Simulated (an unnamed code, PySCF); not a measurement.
System: sum formula NH4Cl, charge 0, multiplicity 1. SMILES: Cl.N
Coordinates optimised at B3LYP-D3(BJ)/def2-TZVP (unnamed code):
```
N
H 1 1.0138
H 1 1.0138 2 108.24
H 1 1.0138 2 108.24 3 -117.11
H 1 1.7322 2 110.67 4 -121.45
Cl 5 1.3422 2 155.59 1 180.00
```
Charge 0, spin multiplicity 1.

Property: atomisation energy (electronic, to ground-state atoms); the coupled-cluster value holds the core correlation from cc-pwCVTZ, in eV. Cores are frozen in the correlated levels unless marked. UHF or UKS for open shells. No spin-orbit coupling. No relativistic terms. CBS(X,Y): correlation extrapolated as X^-3; Hartree-Fock from the larger set.

Level to compare with: CCSD(T)/CBS(cc-pV(T+d)Z,cc-pV(Q+d)Z) plus the core term (unnamed code), 17.98 eV. It is a level with limits of its own, and the differences hold the functionals' basis error too.

### Question
Rank these functionals by how close they come to CCSD(T)/CBS(cc-pV(T+d)Z,cc-pV(Q+d)Z), closest first: PBE0/def2-TZVPD (unnamed code); SVWN5/def2-TZVPD (unnamed code); M06-L/def2-TZVPD (PySCF).

### Answer
PBE0/def2-TZVPD (global hybrid, 17.71 eV, difference -0.27), M06-L/def2-TZVPD (meta-GGA, 17.50 eV, difference -0.48), SVWN5/def2-TZVPD (LDA, 20.46 eV, difference 2.48)
